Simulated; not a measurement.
Reactions of CH₄GeSe, SMILES `[GeH3][CH]=[Se]`.

Computed with an electronic-structure code on PBE0-D4/def2-TZVP structures; ΔE is electronic, products minus reactants. CCSD(T)/CBS adds triple-zeta CCSD(T) − MP2 to the extrapolated MP2 energy (def2 sets, frozen cores). This one scheme is used for every species. Double bonds are as drawn, so ΔE can hold a change between cis and trans. DFT in def2-TZVPP. B3LYP here is the variant with VWN-RPA as its local correlation; programs differ in this. For Ge, Se outer-core shells are correlated without core-valence functions, which leaves a few kJ/mol of doubt a bond. Scalar relativity is left out up to krypton. Each species was taken in one conformer, which may not be the lowest.

```
                                                                            reaction  ωB97X-V (kJ/mol)  B3LYP-D4 (kJ/mol)  CCSD/CBS(def2) (kJ/mol)  r2SCAN-D4 (kJ/mol)
                                `[GeH3][CH]=[Se]` + `CSS` → `CS[S][GeH3]` + `C=[Se]`               -57                -59                      -56                 -58
                             `[GeH3][CH]=[Se]` + `NC=O` → `O=C[NH][GeH3]` + `C=[Se]`               -26                -23                      -26                 -21
`[GeH3][CH]=[Se]` + `C[S][Al]([CH3])[Cl]` → `[CH3][GeH2][CH]=[Se]` + `C[S][AlH][Cl]`                15                 18                       14                  19
                      `[GeH3][CH]=[Se]` + `C[SiH2]O` → `C[SiH2][O][GeH3]` + `C=[Se]`               -51                -50                      -48                 -46
                            `[GeH3][CH]=[Se]` + `NC#CO` → `NC#C[O][GeH3]` + `C=[Se]`               -44                -44                      -41                 -41
                                          `[GeH3][CH]=[Se]` + NH₃ → `NC=[Se]` + GeH₄               -51                -53                      -30                 -59
                       `[GeH3][CH]=[Se]` + `C/N=C\F` → `C/N=[CH]\[GeH3]` + `FC=[Se]`                32                 28                       36                  25
                          `[GeH3][CH]=[Se]` + `C1=CN1` → `[GeH3][N]1C=C1` + `C=[Se]`                 6                  3                        7                   6
                  `[GeH3][CH]=[Se]` + `CN[SiH2]O` → `C[N]([GeH3])[SiH2]O` + `C=[Se]`               -18                -17                      -18                 -14
                  `[GeH3][CH]=[Se]` + `CC(F)(F)Cl` → `C[C](F)(F)[GeH3]` + `ClC=[Se]`                20                 10                       22                  12
```

Task: Give the CCSD(T)/CBS values in the same order. (Estimate.)

Result: The calculation gave: -57, -25, 14, -45, -39, -28, 33, 6, -18, 20 kJ/mol.

Largest T1 diagnostic: 0.017, for `NC=[Se]`.

Wall-clock times of runs on species here (4 to 14 atoms): PBE0-D4/def2-TZVPP single point (26 runs), 0.3 to 6 s each on 2 to 4 threads, plus one NVIDIA H100 GPU for one of the runs; r2SCAN-D4/def2-TZVPP single point (26 runs), 0.55 to 7.5 s each on 2 to 4 threads, plus one NVIDIA H100 GPU for one of the runs; PBE0-D4/def2-TZVP relaxation (26 runs), 1.9 to 80 s each on 2 to 4 threads, plus one NVIDIA H100 GPU for one of the runs; PBE0-D4/def2-TZVP vibrational analysis (21 runs), 7 s to 2.8 min each on 2 to 4 threads. They ran on various AMD EPYC, Arm Neoverse and Intel Xeon processors (where recorded). Some hosts and some GPUs were shared, and the program was a development build.
